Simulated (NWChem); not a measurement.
System: C2H4O2; SMILES C1OCO1

```xyz
8

C      0.9689     0.0000     0.0000
O      0.0000    -1.0241     0.0000
C     -0.9689     0.0000     0.0000
O      0.0000     1.0241     0.0000
H      1.6075     0.0000    -0.9068
H      1.6075     0.0000     0.9068
H     -1.6075     0.0000     0.9068
H     -1.6075     0.0000    -0.9068
```
Atoms are numbered in this order, from 1.

STO-3G and 3-21G are far too small for this property and stand as cheap habits. The geometry was optimised at PBE0/def2-SVP.

Task: Give the principal values of the shielding tensors (ppm) of C1, O2 from Hartree-Fock/STO-3G, GIAO (NWChem), with their diamagnetic and paramagnetic parts as GIAO splits them.

Result: 
```
atom    σ11    σ22    σ33  isotropic  diamagnetic  paramagnetic
----  -----  -----  -----  ---------  -----------  ------------
C1    120.8  166.9  196.8      161.5        250.9         -89.3
O2    300.0  384.5  470.5      385.0        375.5           9.5
```
